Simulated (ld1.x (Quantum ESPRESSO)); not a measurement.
Building the RRKJ potential for bromine (Br) (LDA (PZ), scalar-relativistic).

The input file (ld1.x (Quantum ESPRESSO) 7.5):

```
&input
   title='Br', zed=35., rel=1, dft='PZ', iswitch=3,
   config='[Ar] 3d10 4s2 4p5',
   nld=3, rlderiv=1.25, eminld=-7.0, emaxld=5.0, deld=0.02
 /
 &inputp
   pseudotype=2, tm=.false., lloc=1,
   nlcc=.false.,
   file_pseudopw='Br.UPF', file_wfcaegen='ae.wfc', file_wfcncgen='nc.wfc', file_beta='beta', file_chi='chi'
 /
3
4S  1  0   2.00   0.00  0.50  0.50  0.0
3D  3  2  10.00   0.00  0.70  0.70  0.0
4P  2  1   5.00   0.00  1.15  1.15  0.0
 &test
   configts(1)='3d10 4s2 4p5'
 /
```

Command:

```bash
ld1.x < Br.in > Br.out
```

Resulting log (shortened: banner, matrices, multipoles, cross overlaps and the repeated all-electron block are left out):

```
[... start of the log left out ...]
     final scf error:  6.0E-15 reached in  28 iterations

     Etot =   -5206.226989 Ry,   -2603.113494 Ha,  -70834.326738 eV

     Ekin =    5317.054446 Ry,    2658.527223 Ha,   72342.211109 eV
     Encl =  -12560.638682 Ry,   -6280.319341 Ha, -170896.195341 eV
     Eh   =    2214.838554 Ry,    1107.419277 Ha,   30134.413688 eV
     Exc  =    -177.481307 Ry,     -88.740653 Ha,   -2414.756194 eV

     normalization and overlap integrals

     s(1S/1S) =  1.000000  <r> =   0.0428  <r2> =    0.0025  r(max) =   0.0279
     s(2S/2S) =  1.000000  <r> =   0.1898  <r2> =    0.0425  r(max) =   0.1604
     s(2P/2P) =  1.000000  <r> =   0.1656  <r2> =    0.0336  r(max) =   0.1280
     s(3S/3S) =  1.000000  <r> =   0.5526  <r2> =    0.3514  r(max) =   0.4817
     s(3P/3P) =  1.000000  <r> =   0.5649  <r2> =    0.3741  r(max) =   0.4817
     s(3D/3D) =  1.000000  <r> =   0.5909  <r2> =    0.4336  r(max) =   0.4305
     s(4S/4S) =  1.000000  <r> =   1.6700  <r2> =    3.2062  r(max) =   1.4115
     s(4P/4P) =  1.000000  <r> =   2.1030  <r2> =    5.2253  r(max) =   1.6606

     ------------------------ End of All-electron run ------------------------

     --------------------- Generating NC pseudopotential ---------------------

      Generating local pot.: lloc=1, matching radius rcloc =   1.1500

      Wfc   4S  rcut= 0.494  Estimated cut-off energy=      535.33 Ry
     l=   0 Node at 0.11732023
      This function has    1 nodes for 0 < r <    0.494

 %%%%%%%%%%%%%%%%%%%%%%%%%%%%%%%%%%%%%%%%%%%%%%%%%%%%%%%%%%%%%%%%%%%%%%%%%%%%%%
     Error in routine compute_phi (1):
     phi has nodes before r_c
 %%%%%%%%%%%%%%%%%%%%%%%%%%%%%%%%%%%%%%%%%%%%%%%%%%%%%%%%%%%%%%%%%%%%%%%%%%%%%%

     stopping ...
```

The run stopped because the RRKJ expansion in Bessel functions gave a pseudo-wave with a node inside its radius.

The run took about 0.09 s on one core of a shared server CPU.
